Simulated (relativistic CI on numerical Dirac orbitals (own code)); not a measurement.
Calculated at this level of theory: Dirac-Coulomb-Breit CI, KLI orbitals optimised for each configuration, a model potential for QED, unscaled Slater integrals (own radial code, finite nucleus).

The strongest absorption lines from the ground level of an ion, among the configurations computed and to levels below about 35300 eV (vacuum wavelength in nm, gf): 0.04402 (0.79), 0.04403 (1.3), 0.04404 (1.7), 0.04589 (0.76), 0.06063 (4), 0.06069 (1.3), 0.13677 (0.7), 0.13906 (0.69).

(1) Which ion is it?
A. Sg98+
B. Sg96+
C. Cf90+
D. Fl106+

Answers

(1) A. Sg98+ has 8 electrons and the ground level 2s2 2p4 3P_2; the strongest line goes to 2s2 2p3 3d 3D°_3. The pattern of lines fixes the number of electrons, and along that sequence the line energies rise steadily with the charge (about as its square where n changes within one kind of shell, about linearly where n is kept but much faster in heavy ions where fine structure, which grows about as Z⁴, sets the gap, and irregularly where shells cross), which fixes Z. Configurations outside the model, such as inner-shell arrays, can give stronger lines. At this charge energies of transitions that change n are usually good to better than 1 %, and those within a shell (Δn = 0) to a few per cent.

LS names give the leading component of a level, which can be under half, so a name can repeat, a term be missing and a line seem to break the LS rules.

The run behind this needed 1.4 s (wall time) on one thread (processor not recorded).
